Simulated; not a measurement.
The table gives one normalised radial function P(r) = r R(r) of Np40+ in [Kr] 4d10 4f7 (r in bohr). All-electron calculation, scalar-relativistic Kohn-Sham, r2SCAN, spin-polarised, spherical densities, finite nucleus; open shells are filled with parallel spins first (spin-orbit coupling, left out, can overturn this in heavy ions); meta-GGA in the generalised Kohn-Sham scheme; Fermi nuclear charge, rms radius 5.7436 fm. Program: a radial shooting solver on a logarithmic mesh with Libxc functionals.

r,P
0.001247,0.3594
0.001406,0.3852
0.001585,0.4118
0.001787,0.4388
0.002031,0.4678
0.00229,0.4947
0.002582,0.5206
0.002911,0.5449
0.003283,0.5667
0.003701,0.5849
0.004173,0.5984
0.004705,0.6057
0.005305,0.6053
0.005981,0.5952
0.006744,0.5737
0.007604,0.5387
0.008573,0.4882
0.009666,0.4206
0.0109,0.3344
0.01229,0.2290
0.01385,0.1046
0.01562,-0.0370
0.01761,-0.1924
0.01986,-0.3559
0.02239,-0.5191
0.02545,-0.6803
0.02869,-0.8050
0.03235,-0.8878
0.03648,-0.9124
0.04113,-0.8634
0.04637,-0.7298
0.05228,-0.5078
0.05895,-0.2043
0.06646,0.1598
0.07494,0.5481
0.08449,0.9101
0.09526,1.1859
0.1074,1.3152
0.1211,1.2500
0.1365,0.9677
0.154,0.4832
0.1736,-0.1472
0.1957,-0.8324
0.2207,-1.4605
0.2488,-1.9267
0.2805,-2.1576
0.3188,-2.1233
0.3595,-1.8686
0.4053,-1.4816
0.457,-1.0568
0.5152,-0.6743
0.5809,-0.3813
0.655,-0.1889
0.7385,-0.0809
0.8327,-0.0295
0.9388,-0.0090
1.059,-0.0022

Which n and l does it have? It may be an empty orbital.

Answer. n = 4, l = 0: the number of nodes gives n - l - 1 = 3, the rise at small r (about r^(l+1), flatter next to the nucleus through relativity) gives l, and the extent must fit the shell. The curve is that of 4s down; the table hardly tells the two spins apart. 4s down: eigenvalue -2884.2 eV, 3 radial nodes at r = 0.0152, 0.0632, 0.169 bohr, <r> = 0.305 bohr, 90 % of the charge inside 0.434 bohr.

Time and hardware: the run behind this took 0.18 s on one thread (processor not recorded).
